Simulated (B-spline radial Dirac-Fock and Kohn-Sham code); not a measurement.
Compton profile of Es⁶²⁺

System: einsteinium as Es⁶²⁺, 1s2 2s2 2p6 3s2 3p6 3d10 4s2 4p6 4d1.

The run's input, task.json:

```json
{"items": [{
  "Z": 99,
  "q": 62,
  "cfg": [[1, 0, 2], [2, 0, 2], [2, 1, 6], [3, 0, 2], [3, 1, 6], [3, 2, 10], [4, 0, 2], [4, 1, 6], [4, 2, 1]],
  "A": 252,
  "rrms": 5.8505,
  "do": ["scatter"],
  "s": [0.0, 0.05, 0.1, 0.15, 0.2, 0.25, 0.3, 0.35, 0.4, 0.45, 0.5, 0.6, 0.7, 0.8, 0.9, 1.0, 1.1, 1.2, 1.4, 1.6, 1.8, 2.0, 2.5, 3.0, 3.5, 4.0, 5.0, 6.0],
  "pz": [0, 0.1, 0.2, 0.3, 0.4, 0.5, 0.6, 0.8, 1.0, 1.2, 1.4, 1.6, 1.8, 2.0, 2.5, 3.0, 4.0, 5.0, 7.0, 10.0, 15.0, 20.0, 30.0, 40.0, 60.0, 100.0],
  "hv_scatter": [1000, 2000, 8047.8, 17479.3, 30000, 100000, 200000, 500000]
}]}
```

Command: `python xray_run.py task.json out`

Calculated with a B-spline atomic structure program, using the impulse approximation on configuration-average Dirac-Fock orbitals. pz is in atomic units of momentum; subshell profiles are per electron, for a selection of subshells; open shells are spread over both j values by their weights.

```
 pz   J total  J 1s1/2   J 3p3/2   J 3d3/2   J 4d5/2
  0     1.227  0.00658    0.0335    0.0216    0.0446
0.6     1.223  0.00658    0.0335    0.0216    0.0446
0.8     1.221  0.00658    0.0335    0.0216    0.0446
  1     1.217  0.00658    0.0335    0.0216    0.0446
1.2     1.213  0.00658    0.0335    0.0216    0.0446
1.4     1.208  0.00658    0.0335    0.0216    0.0446
1.6     1.203  0.00658    0.0335    0.0216    0.0446
1.8     1.196  0.00658    0.0335    0.0216    0.0446
  2     1.189  0.00658    0.0335    0.0216    0.0446
2.5     1.167  0.00657    0.0334    0.0216    0.0446
  3     1.141  0.00657    0.0334    0.0216    0.0445
  4     1.074  0.00656    0.0331    0.0216    0.0440
  5    0.9946  0.00655    0.0325    0.0215    0.0428
  7    0.8230  0.00651    0.0302    0.0214    0.0367
 10    0.6206  0.00644    0.0240    0.0207    0.0209
 15    0.4297  0.00627    0.0116    0.0174   0.00456
 20    0.2866  0.00604   0.00416    0.0123   0.00293
 30    0.1284  0.00544   0.00157   0.00431   0.00174
 40   0.06646  0.00475   0.00139   0.00129  0.000545
 60   0.02322  0.00337  0.000488  0.000130  4.81e-05
100  0.005803  0.00151  4.25e-05  3.83e-06  1.01e-06
```

J(0) = 1.227. The 4p3/2 subshell gives the largest part, 20 %.

Mean momentum ⟨p⟩ by subshell (a.u.): 1s1/2 129, 2s1/2 45.9, 2p1/2 59.1, 2p3/2 45.2, 3s1/2 22.9, 3p1/2 27.1, 3p3/2 23.0, 3d3/2 27.4, 3d5/2 26.3, 4s1/2 13.9, 4p1/2 15.6, 4p3/2 14.1, 4d3/2 16.0, 4d5/2 15.5.
